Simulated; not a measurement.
The gradient vanishes at this geometry of GeH3O4.

```xyz
8

O     -0.7647     2.1088     0.0000
Ge    -0.2302     0.3980     0.0000
O      0.2218    -1.3385     0.0000
O     -1.9388    -0.0604     0.0000
O      1.4291     1.0496     0.0000
H      1.1606    -1.5369     0.0000
H     -2.0130    -1.0207     0.0000
H      2.1353     0.4000     0.0000
```
Charge 0, spin multiplicity 2.

**Question.** Is this stationary point a minimum or a saddle point for PBE0/def2-TZVP, unrestricted as run? Give the evidence from the Hessian.

**Answer.** First-order saddle, 185i cm⁻¹. Harmonic wavenumbers (cm⁻¹): 185i, 111, 265, 290, 305, 370, 414, 481, 579, 680, 734, 757 (the lowest ones). The lowest imaginary mode moves mainly H8, H6. Stepping along it and relaxing lowers the energy by 36.7 kcal/mol: the bonds are kept (that point against this one: sorted bond angles differing by up to 60°), and the point group is then C1 (minimum). At the final point <S²> = 0.75.
